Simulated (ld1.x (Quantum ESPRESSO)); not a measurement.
## polonium (Po): one change to an RRKJ potential, before and after

```json
{
  "Element": "polonium",
  "Generator": "ld1.x (Quantum ESPRESSO) 7.5",
  "Type": "norm-conserving RRKJ (Kleinman–Bylander form)",
  "Functional": "revPBE",
  "Relativity": "scalar-relativistic",
  "Frozen core": "[Xe] 4f14",
  "Valence charge": "16",
  "Reference configuration": "5d10 6s2 6p3 (charge +1)",
  "Partial waves": "6p (bound): rc 2.00 bohr; 5d (bound): rc 1.00 bohr; 6s (bound): rc 1.50 bohr",
  "Local potential": "the s channel",
  "Core correction": "none"
}
```

Change: all radii scaled by about 0.89 (s 1.34, p 1.78, d 0.90 bohr).

Cutoffs: the cutoffs (Ry, on a coarse ladder) from which the occupation-weighted sum of valence levels, in a spherical-Bessel basis at the reference potential, stays within 10 and 1 mRy of its value at 400 Ry; they do not see the model core or the augmentation charge, which bear on the density cutoff. Errors are all-electron minus pseudo energies relative to the spin-unpolarised reference configuration.

**Question.** What does the change do?

**Answer.** The potential gets neither clearly harder nor softer (180 Ry and 300 Ry → 180 Ry and 300 Ry); a bound ghost appears in p, which as a rule spoils a file; the s channel binds one level more than in the base; of the 7 tests that both files solve, the error grows in 6 and shrinks in 1 by more than 15 % and 0.3 meV (median size 13.4 → 24.4 meV).

```tsv
quantity	base	changed
cutoff, loose	180 Ry	180 Ry
cutoff, tight	300 Ry	300 Ry
loose cutoff by channel (10 mRy a level)	p 12 Ry, d 140 Ry, s 40 Ry	p 30 Ry, d 50 Ry, s 100 Ry
bound ghosts	none	p
error for 5d10 6s2 6p4, meV [ΔE -9.15 eV]	+5.3	+8.2
error for 5d10 6s2 6p2, meV [ΔE 16.92 eV]	-7.0	-0.1
error for 5d10 6s2 6p1, meV [ΔE 42.32 eV]	-15	+24
error for 5d10 6s1 6p4, meV [ΔE 12.15 eV]	-13	+68
error for 5d10 6s1 6p5, meV [ΔE 2.29 eV]	-17	+82
error for 5d10 6s2 6p0, meV [ΔE 76.77 eV]	-18	+99
error for 5d10 6s2 6p3.5, meV [ΔE -5.49 eV]	+2.9	+3.9
```

 A true bound ghost makes a file unfit for plane-wave use even where its test errors are small: the radial tests pick states by their node count and pass the ghost by.

Timing: of two timed runs behind this, the shorter took 2.4 s of wall time and the longer 3.4 s, on one thread (processor not recorded).
